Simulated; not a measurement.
The cluster Si3C5. Total charge 0; singlet. Geometry PBE-D4/def2-SVP, basis def2-TZVP.

Cartesian coordinates in Å:
```
Si 0.441 0.195 -2.740
Si -0.431 -2.324 1.515
Si 0.146 2.347 0.337
C -0.125 -1.197 0.157
C -0.132 0.875 1.331
C 0.119 -0.421 -0.996
C 0.241 0.951 -1.037
C -0.258 -0.425 1.434
```

```json
{"run": "A", "HOMO (eV)": "-5.75", "LUMO (eV)": "-3.36"}
{"run": "B", "HOMO (eV)": "-5.69", "LUMO (eV)": "-3.59"}
{"run": "C", "HOMO (eV)": "-6.60", "LUMO (eV)": "-2.67"}
{"run": "D", "HOMO (eV)": "-5.57", "LUMO (eV)": "-3.42"}
{"run": "E", "HOMO (eV)": "-9.06", "LUMO (eV)": "-0.72"}
```

LC-ωPBE has ω = 0.4 bohr⁻¹. Another isomer (singlet) lies 0.39 eV lower at PBE0-D4/def2-TZVP; other spin states weren't run for this one.

Question: The runs used LC-ωPBE, LDA (SPW92), PBE, PBE0, r2SCAN. Estimate which is which.

Answer: A r2SCAN (0 % exact exchange); B LDA (SPW92) (0 % exact exchange); C PBE0 (25 % exact exchange); D PBE (0 % exact exchange); E LC-ωPBE (range-separated). Exact exchange lowers occupied and raises empty levels; among semilocal functionals meta-GGAs tend to open the gap a little, and such runs are hard to tell apart. The gap grows from 2.10 eV (LDA (SPW92)) to 8.34 eV (LC-ωPBE).

Timing: 5 timed runs behind this (inputs of 8 atoms) needed 2 to 7.5 s of wall time each (median 4.6 s), on 4 threads of Arm Neoverse V1. For example: PBE-D4/def2-TZVP single point, 4.2 s; LC-wPBE/def2-TZVP single point, 4.6 s; PBE0-D4/def2-TZVP single point, 7.5 s. Each time covers all that its run computed. The hosts were shared with other jobs. The program was a development build.
